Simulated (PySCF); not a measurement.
## Working with the constants of TeAt

UHF-CCSD(T) constants of TeAt, ²Π (doublet), unpaired electrons π ↑ (PySCF, scalar-relativistic core potentials, basis sets Te cc-pVDZ-PP with ECP28, At cc-pVDZ-PP with ECP60; masses 129.9062 and 209.9871 u):

```
ωe            : 173.7 cm⁻¹
ωexe          : 0.317 cm⁻¹
Be            : 0.026448 cm⁻¹
αe            : 6.22e-05 cm⁻¹
De to Te + At : 1.44 eV
```

Task: What force constant and bond length do these constants imply?

Result: Reduced mass μred = 80.256 u; k = 5.8918×10⁻⁷·μred·ωe² (u, cm⁻¹, mdyn/Å) = 1.43 mdyn/Å; Re = √(16.8576/(μred·Be)) (u, cm⁻¹, Å) = 2.818 Å.

Task: Estimate the centrifugal constant D from the Kratzer relation and find the Dunham coefficient a1.

Result: D = 4Be³/ωe² = 2.45e-09 cm⁻¹; a1 = −1 − αeωe/(6Be²) = -3.57.

Correlated steps freeze 8 core orbitals. Correlated levels converge slowly with the basis: in double zeta they bind strong bonds too weakly, by up to about 1 eV, and carry superposition errors of some tenths. Spin–orbit coupling is left out, which matters for elements this heavy, above all for dissociation energies. The state is the lowest determinant that a PBE0 search found; another state may lie lower at other levels.
